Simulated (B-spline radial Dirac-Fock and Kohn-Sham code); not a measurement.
**The Th atom: differential elastic cross section for electrons at 200 eV**

Method: relativistic (Dirac) partial waves in the static field of the Dirac-Fock atom with Furness-McCarthy exchange, without polarisation or absorption potentials. Computed with an atomic code on a B-spline grid. Below a few hundred eV the neglected polarisation potential matters, most of all at small angles.

| θ (°) | dσ/dΩ (a₀²/sr) | Sherman function |
| --- | --- | --- |
| 0 | 206 | 0.000 |
| 1 | 202 | -0.001 |
| 2 | 191 | -0.001 |
| 3 | 175 | -0.002 |
| 5 | 132 | -0.003 |
| 7 | 88.6 | -0.006 |
| 10 | 40.4 | -0.012 |
| 15 | 11.5 | -0.021 |
| 20 | 9.19 | 0.011 |
| 25 | 9.13 | 0.040 |
| 30 | 7.08 | 0.068 |
| 40 | 1.75 | 0.155 |
| 50 | 0.665 | -0.198 |
| 60 | 1.79 | -0.170 |
| 70 | 1.68 | -0.115 |
| 80 | 0.775 | 0.000 |
| 90 | 0.363 | 0.273 |
| 100 | 0.265 | 0.279 |
| 110 | 0.131 | -0.060 |
| 120 | 0.260 | -0.275 |
| 130 | 0.593 | -0.142 |
| 140 | 0.521 | -0.106 |
| 150 | 0.0861 | -0.141 |
| 160 | 0.153 | 0.113 |
| 170 | 0.933 | 0.020 |
| 180 | 1.43 | 0.000 |

**Question.** What integrated cross sections go with this distribution?

**Answer.** The total elastic cross section is 27.6 a₀², the first transport cross section 7.35 a₀² and the second, weighted with (3/2) sin²θ, 11.2 a₀². The mean deflection is ⟨1 − cos θ⟩ = 0.266, and 7.3 % of the collisions scatter beyond 90°.

On this grid of angles the cross section has minima near 50°, 110°, 150°, from interference among the few low partial waves with large phase shifts.

Phase shifts modulo π (rad) for κ = −1 to −5: -1.349, -0.661, -0.139, -0.084, -0.442.
